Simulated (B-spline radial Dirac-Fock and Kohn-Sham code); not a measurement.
X-ray lines that fill the L3 vacancy in Md⁷⁺

System: the Md⁷⁺ ion, [Rn] 5f8.

The run's input, task.json:

```json
{"items": [{
  "Z": 101,
  "q": 7,
  "cfg": [[1, 0, 2], [2, 0, 2], [2, 1, 6], [3, 0, 2], [3, 1, 6], [3, 2, 10], [4, 0, 2], [4, 1, 6], [4, 2, 10], [4, 3, 14], [5, 0, 2], [5, 1, 6], [5, 2, 10], [5, 3, 8], [6, 0, 2], [6, 1, 6]],
  "A": 258,
  "rrms": 5.8921,
  "do": ["binding", "quiet", "decay"],
  "holes": ["K", "L1", "L2", "L3", "M1", "M2", "M3", "M4", "M5", "N1", "N2", "N3", "N4", "N5", "N6", "N7"]
}]}
```

Launch: `python xray_run.py task.json out`

These are calculated numbers from a radial atomic solver; the model is one-electron (LDA, Dirac) transition rates at Dirac-Fock energies.

| line | multipole | energy (eV) | width (meV) | share (%) |
| --- | --- | --- | --- | --- |
| Lℓ (L3-M1) | E1 | 13907.0 | 285 | 5.16 |
| L3-M2 | E2 | 14344.8 | 3.83 | 0.0691 |
| L3-M3 | E2 | 15791.1 | 3.55 | 0.0641 |
| Lα2 (L3-M4) | E1 | 16462.3 | 414 | 7.48 |
| Lα1 (L3-M5) | E1 | 16734.9 | 3630 | 65.6 |
| Lβ6 (L3-N1) | E1 | 19324.3 | 74.2 | 1.34 |
| Lβ15 (L3-N4) | E1 | 20244.9 | 86.1 | 1.56 |
| Lβ2 (L3-N5) | E1 | 20315.1 | 800 | 14.5 |
| L3-N6 | E2 | 20736.7 | 1.57 | 0.0285 |
| L3-N7 | E2 | 20755.7 | 8.58 | 0.155 |
| Lβ7 (L3-O1) | E1 | 20881.6 | 20.7 | 0.373 |
| L3-O4 | E1 | 21201.8 | 19.1 | 0.346 |
| Lβ5 (L3-O5) | E1 | 21217.6 | 179 | 3.23 |
| L3-P1 | E1 | 21307.9 | 4.92 | 0.0890 |

The listed lines hold 99.9 % of the radiative rate. The radiative width is 5.53 eV in the length form and 5.62 eV in the velocity form; the two differ because the transition energies are not eigenvalue differences of the potential that gave the orbitals.
